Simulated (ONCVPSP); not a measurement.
**Building the ONCV potential for Fr (PBE, scalar-relativistic).**

```
Element                 : Fr (Z = 87)
Generator               : ONCVPSP 4.0.1
Type                    : optimised norm-conserving Vanderbilt (ONCV)
Functional              : PBE
Relativity              : scalar-relativistic
Frozen core             : [Xe] 4f14 5d10
Valence charge          : 9
Reference configuration : 6s2 6p6 (charge +1)
Partial waves           : 6s: rc 2.45 bohr, ncon 4, nbas 7, qcut 4.3 1/bohr, local; 6p: rc 2.65 bohr, ncon 4, nbas 9, qcut 4.5 1/bohr, 2 projectors, debl 3.7 Ha; d scattering state at 0.03 Ha: rc 2.46 bohr, ncon 3, nbas 6, qcut 3.4 1/bohr, 2 projectors, debl 1.5 Ha
Local potential         : the s channel
Core correction         : Teter function fitted to the true core (icmod 2), fcfact 0.55
```

In the d channel the program set the typed energies aside and used 0.050, 1.550 Ha.

(1) Estimate the cutoffs (Ha) at which the residual kinetic energy of the hardest occupied pseudo-wave falls to 1 and 0.1 mHa per electron.

(2) What does a ghost test show?

(3) Tests: 6s2 6p6 7s1; 6s2 6p6 7s0.5; 6s2 6p6 7p1; 6s2 6p6 6d0.5 7s0.5. Which has the largest error in its energy relative to the reference configuration, and how large is it?

## Answers

(1) 7.4 Ha and 9.4 Ha.

(2) No bound ghost flagged; no localised positive-energy state flagged.

(3) 6s2 6p6 7s1, with +162 meV (all-electron minus pseudo) on -4.04 eV.

The ONCVPSP run behind this took 3.4 s of wall time on one thread (processor not recorded).
